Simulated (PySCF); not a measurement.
F$_{2}$O$_{2}$W (SMILES [O]=[W](=[O])([F])[F]), singlet, at a GFN2-xTB geometry (such geometries of metal compounds can be far from the true shape) (core potentials on W). Base run: TPSS/def2-SVP run with PySCF.

Here is a job for PySCF.
```python
from pyscf import gto, scf, dft

mol = gto.M(
    atom='''
W     0.054870   -0.011695    0.018386
O     1.322296   -0.356872   -1.036446
O     0.493459   -0.030142    1.644881
F    -0.715267    1.598886   -0.415930
F    -1.349892   -1.158712   -0.276078
''',
    basis='def2-svp',
    ecp={'W': 'def2-svp'},
    charge=0,
    spin=0,
    verbose=4,
)

mf = dft.RKS(mol)
mf.xc = 'tpss'
mf.kernel()
```

Each row names what was changed in the base input (with any setting that the change needs).

| change | ΔE vs base (eV) | <S^2> | SCF cycles | outcome |
|---|---|---|---|---|
| base | 0.00 | 0.000 | 14 | converged |
| charge = 0; multiplicity = 5 | - | - | 15 | not converged |
| charge = 1; multiplicity = 4 | - | - | 22 | not converged |
| charge = 1; multiplicity = 2 | 11.80 | 0.767 | 15 | converged |
| charge = 2; multiplicity = 1 | - | - | 50 | not converged |
| reference = unrestricted | 0.00 | 0.000 | 14 | converged |
| charge = 0; multiplicity = 5; reference = restricted open-shell | - | - | 50 | not converged |
| charge = 1; multiplicity = 4; reference = restricted open-shell | - | - | 50 | not converged |
| charge = -1; multiplicity = 2 | -0.29 | 0.753 | 14 | converged |
| charge = 0; multiplicity = 3 | … | … | 12 | converged |

**Question.** Some entries are withheld; supply them.

**Answer.** 
- charge = 0; multiplicity = 3, ΔE vs base (eV): 4.57
- charge = 0; multiplicity = 3, <S^2>: 2.009

Open shells are given as the SCF converged; they aren't shown to be the lowest states, and a large step between rows can be another state.

All states are at the same geometry, so the differences are vertical. Another spin state of an ion may lie lower. Anions depend strongly on diffuse functions, and one that lies above the neutral species isn't bound at this level. A row whose <S^2> is well above S(S+1) is a mixture of spin states.
